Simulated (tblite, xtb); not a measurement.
H4Al2F4N2, singlet, geometry from GFN2-xTB (such geometries of metal compounds can be far from the true shape). Base run: xtb 6.7.1 with GFN1-xTB.

The xtb input:
```
$ xtb mol.xyz --gfn 1 --json

# file mol.xyz
12

Al     1.33960302    -0.03754370    -0.02290209
Al    -1.33960302     0.03754370     0.02290209
N      0.03897850     1.40301869    -0.02003304
H      0.04165688     2.00172129    -0.84482882
H      0.07019173     2.02423356     0.78734413
F      2.12685349    -0.03881342     1.41993496
F      2.07594863    -0.07897428    -1.49178681
N     -0.03897850    -1.40301869     0.02003304
H     -0.07019173    -2.02423356    -0.78734413
H     -0.04165688    -2.00172129     0.84482882
F     -2.07594863     0.07897428     1.49178681
F     -2.12685349     0.03881342    -1.41993496
```

Programs used: tblite, xtb; a row that names a program was run with it.

The base run was repeated with changes; each row names its change, and settings that it needs were set with it.

```
change                                                    ΔE vs base (mEh)  HOMO-LUMO gap (eV)  G_solv (kcal/mol)  SCF cycles
--------------------------------------------------------  ----------------  ------------------  -----------------  ----------
base                                                                 0.000                5.03                  -           7
program = tblite; method = gfn1; option = --grad                     0.000                   -                  -           -
program = tblite; method = gfn1                                      0.000                   -                  -           -
program = tblite; method = gfn1; option = (--guess, eeq)             0.000                   -                  -           -
alpb = dmf                                                             [?]                 [?]                [?]           7
etemp = 5000                                                        -0.298                5.03                  -           7
etemp = 3000                                                        -0.003                5.03                  -           7
gbsa = thf                                                             [?]                 [?]                [?]           8
acc = 0.1                                                            0.000                5.03                  -           9
file = coord                                                         0.000                5.03                  -           7
```

### Question
Fill in the missing entries.

### Answer

- alpb = dmf, ΔE vs base (mEh): -21.348
- alpb = dmf, HOMO-LUMO gap (eV): 4.98
- alpb = dmf, G_solv (kcal/mol): -14.05
- gbsa = thf, ΔE vs base (mEh): -18.350
- gbsa = thf, HOMO-LUMO gap (eV): 5.01
- gbsa = thf, G_solv (kcal/mol): -11.80

ALPB and GBSA are two models with their own fitted parameters for each solvent, which aren't always the measured dielectric constant.
